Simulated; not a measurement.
Series: metal phthalocyanines. All species are isolated molecules in the gas phase. Each species was relaxed from one start; no search for lower structures was made at this level. Multiplicities of some members were assumed. In the def2 sets, heavy atoms carry core potentials.

Method: B3LYP-D3(BJ)/def2-SVP // PBE-D3(BJ)/def2-SVP. B3LYP has the VWN-RPA correlation part, as in Gaussian.

```json
[
 {"species": "Cu, multiplicity 2", "LUMO (eV)": "–", "vertical ionisation energy (Delta-SCF) (eV)": "–", "HOMO–LUMO gap (eV)": "–"},
 {"species": "Zn, multiplicity 1 (Zn phthalocyanine)", "LUMO (eV)": "-3.01", "vertical ionisation energy (Delta-SCF) (eV)": "___", "HOMO–LUMO gap (eV)": "2.18"},
 {"species": "Cr, multiplicity 5 (Cr phthalocyanine)", "LUMO (eV)": "–", "vertical ionisation energy (Delta-SCF) (eV)": "–", "HOMO–LUMO gap (eV)": "–"},
 {"species": "chloroaluminium, multiplicity 1 (chloroaluminium phthalocyanine)", "LUMO (eV)": "-3.23", "vertical ionisation energy (Delta-SCF) (eV)": "6.39", "HOMO–LUMO gap (eV)": "2.10"},
 {"species": "tin(II), multiplicity 1", "LUMO (eV)": "-3.10", "vertical ionisation energy (Delta-SCF) (eV)": "6.25", "HOMO–LUMO gap (eV)": "___"},
 {"species": "F16, Cu", "LUMO (eV)": "–", "vertical ionisation energy (Delta-SCF) (eV)": "–", "HOMO–LUMO gap (eV)": "–"}
]
```

Q: Some entries are withheld; supply them.

A: 
- Zn, multiplicity 1 (Zn phthalocyanine), vertical ionisation energy (Delta-SCF) (eV): 6.24
- tin(II), multiplicity 1, HOMO–LUMO gap (eV): 2.09
